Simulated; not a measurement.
Geometry optimisation, DFT PBE, scalar-relativistic, plane waves, PAW.

Input:

```yaml
crystal:
  lattice:
    - [7.53, 0.0, 0.0]
    - [-3.765, 6.521171, 0.0]
    - [0.0, 0.0, 12.0]
  atoms:
    - { symbol: B, position: [0.0, 0.0, 0.08333333] }
    - { symbol: "N", position: [0.22222222, 0.11111112, 0.08333333] }
    - { symbol: B, position: [1.0e-08, 0.33333335, 0.08333333] }
    - { symbol: "N", position: [0.22222223, 0.44444446, 0.08333333] }
    - { symbol: B, position: [1.0e-08, 0.6666667, 0.08333333] }
    - { symbol: "N", position: [0.22222224, 0.77777781, 0.08333333] }
    - { symbol: B, position: [0.33333333, 0.0, 0.08333333] }
    - { symbol: "N", position: [0.55555556, 0.11111112, 0.08333333] }
    - { symbol: B, position: [0.33333334, 0.33333335, 0.08333333] }
    - { symbol: "N", position: [0.55555557, 0.44444446, 0.08333333] }
    - { symbol: B, position: [0.33333335, 0.6666667, 0.08333333] }
    - { symbol: "N", position: [0.55555557, 0.77777781, 0.08333333] }
    - { symbol: B, position: [0.66666667, 0.0, 0.08333333] }
    - { symbol: "N", position: [0.88888889, 0.11111112, 0.08333333] }
    - { symbol: B, position: [0.66666667, 0.33333335, 0.08333333] }
    - { symbol: "N", position: [0.8888889, 0.44444446, 0.08333333] }
    - { symbol: B, position: [0.66666668, 0.6666667, 0.08333333] }
    - { symbol: "N", position: [0.88888891, 0.77777781, 0.08333333] }
    - { symbol: Cu, position: [0.37037039, 0.74074077, 0.2625], spin: 1.0 }
magnetization:
  spin_polarized: true
basis:
  ecutwfc: 420.0
kpoints:
  mp_grid: { grid: [2, 2, 1] }
hamiltonian:
  xc: pbe
scf:
  occupations: { method: fermi_dirac, width: 0.02 }
  lower_state_search: "off"
relax:
  f_tol: 0.03
  max_steps: 60
  adjacent_minimum: "off"
```

Command:

```bash
$ dft run input.yaml --threads 2 --pin off --max-ram 5120MiB --backend cpu --events-out ev --progress --plain --runs-dir out
```

Q: Where does it end, and by what steps?

A: The forces met the threshold. Limits of this set-up: slab without dipole correction. After 6 steps the energy has fallen by 0.067 eV; Cu19 moved furthest, 0.38 Å.

```tsv
step	energy less start (eV)	largest force component (eV/Å)	accepted
0	0.0000	0.436	yes
1	-0.0460	0.254	yes
2	-0.0569	0.164	yes
3	-0.0632	0.097	yes
4	-0.0661	0.047	yes
5	-0.0667	0.035	yes
6	-0.0673	0.008	yes
```

```xyz
19
Lattice="7.5300 0.0000 0.0000 -3.7650 6.5212 0.0000 0.0000 0.0000 12.0000" Properties=species:S:1:pos:R:3
B 0.000 0.016 0.972
N 1.255 0.740 0.970
B -1.256 2.187 0.980
N 0.000 2.908 0.991
B -2.514 4.362 0.984
N -1.260 5.091 1.000
B 2.509 0.020 0.983
N 3.765 0.741 0.980
B 1.256 2.187 0.980
N 2.510 2.914 0.982
B 0.000 4.361 1.058
N 1.260 5.091 1.000
B 5.021 0.020 0.983
N 6.275 0.740 0.970
B 3.765 2.190 0.980
N 5.020 2.914 0.982
B 2.514 4.362 0.984
N 3.765 5.088 0.973
Cu 0.000 4.545 3.398
```

Whether the end is a true minimum wasn't checked by a vibrational analysis.

Run time: 38 s on 2 threads of Intel(R) Xeon(R) Platinum 8488C (Sapphire Rapids), on a shared host, peak memory 1.1 GiB.
